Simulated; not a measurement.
Harmonic frequencies (cm⁻¹) at PBE0-D4/def2-TZVP from the program: 163, 172, 178, 188, 220, 255, 407, 547, 550, 568, 649, 658, 691, 730, 1034, 1217, 1417, 1422, 1545, 3041, 3131, 3142, 3566, 3666.

Each molecule was computed in one conformer, which needn't be the lowest.

**Question.** Which molecule is it?
A. `[CH3][W]([NH2])(=[O])=[S]`
B. `C[O][W](=[O])([F])=[S]`
C. `[OH][W]([OH])([Cl])([Cl])([Cl])[Cl]`
D. `[NH]=[W](=[NH])([OH])[Cl]`

**Answer.** A.

Wall times of runs on species here: PBE0-D4/def2-TZVP vibrational analysis (4 runs), 80 s to 3.5 min each. They ran on 2 to 4 threads of various AMD EPYC and Arm Neoverse processors, plus one NVIDIA H100 GPU for one of the runs. Shared hosts and GPUs; development build.
